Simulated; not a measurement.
Reactions of ClGeH3S (`[SH][GeH2][Cl]`).

Computed with an electronic-structure code on PBE0-D4/def2-TZVP structures; ΔE is electronic, products minus reactants. CCSD(T)/CBS is the MP2 limit (def2-TZVPP, def2-QZVPP) plus CCSD(T) − MP2 in def2-TZVPP, frozen cores. This one scheme is used for every species, atoms too. DFT in def2-TZVPP. Open shells (•) are unrestricted, without spin–orbit coupling. Spin–orbit coupling would lower the free atoms: a little for F. Bonds to Ge are less sure, by a few kJ/mol each and by 10 to 20 or more in all where they break to atoms, as the def2 sets lack core-valence functions. Scalar relativity is left out up to krypton. One conformer a species, not always the lowest. Close contacts that the SMILES don't draw, and that count in the energies: S···B 2.35 Å in `CB(C)CS`; H···B 1.34 Å in `BB[SiH2]O`.

```
                                                             reaction  CCSD(T)/CBS(def2) (kJ/mol)
         `[SH][GeH2][Cl]` + `CB(C)CS` → `S[CH2][GeH2][Cl]` + `CB(C)S`                           ?
       `[SH][GeH2][Cl]` + `OC(F)(F)F` → `FC(F)(F)[O][GeH2][Cl]` + H₂S                          13
                 `[SH][GeH2][Cl]` + `[CH3]`• → `[SH][GeH][Cl]`• + CH₄                        -106
                  `[SH][GeH2][Cl]` + `[OH]`• → `[S][GeH2][Cl]`• + H₂O                           ?
                     `[SH][GeH2][Cl]` + PH₃ → `[PH2][GeH2][SH]` + HCl                          46
                  `[SH][GeH2][Cl]` + `[OH]`• → `[SH][GeH][Cl]`• + H₂O                        -163
                       `[SH][GeH2][Cl]` + F• → `[S][GeH2][Cl]`• + H–F                        -198
   `[SH][GeH2][Cl]` + `O[SiH](S)Cl` → `O[SiH](Cl)[S][GeH2][Cl]` + H₂S                           ?
        `[SH][GeH2][Cl]` + `BB[SiH2]O` → `O[SiH2][GeH2][SH]` + `BBCl`                         -13
`[SH][GeH2][Cl]` + `N[SiH](Cl)Cl` → `[Cl][GeH2][NH][SiH](Cl)Cl` + H₂S                          23
```

(1) Fill in the missing values. (An estimate is asked.)

Largest T1 diagnostic: 0.014, for `[SH][GeH][Cl]`•.

## Answers

(1) The program gave: `[SH][GeH2][Cl]` + `CB(C)CS` → `S[CH2][GeH2][Cl]` + `CB(C)S`: -23.3 kJ/mol; `[SH][GeH2][Cl]` + `[OH]`• → `[S][GeH2][Cl]`• + H₂O: -131.2 kJ/mol; `[SH][GeH2][Cl]` + `O[SiH](S)Cl` → `O[SiH](Cl)[S][GeH2][Cl]` + H₂S: -10.1 kJ/mol.

Wall-clock times of runs on species here (2 to 14 atoms): PBE0-D4/def2-TZVPP single point (24 runs), 0.15 to 16 s each on 2 to 4 threads, plus one NVIDIA H100 GPU for 3 of the runs; CCSD(T)/def2-TZVPP single point (24 runs), 0.25 s to 3.3 min each on 2 to 4 threads, plus one NVIDIA H100 GPU for 5 of the runs; MP2/def2-QZVPP single point (15 runs), 3.9 to 30 s each on 2 to 4 threads, plus one NVIDIA H100 GPU for 3 of the runs; PBE0-D4/def2-TZVP vibrational analysis (19 runs), 0.8 s to 2.9 min each on 2 to 4 threads. They ran on various AMD EPYC, Arm Neoverse and Intel Xeon processors (where recorded). Some hosts and some GPUs were shared, and the program was a development build.
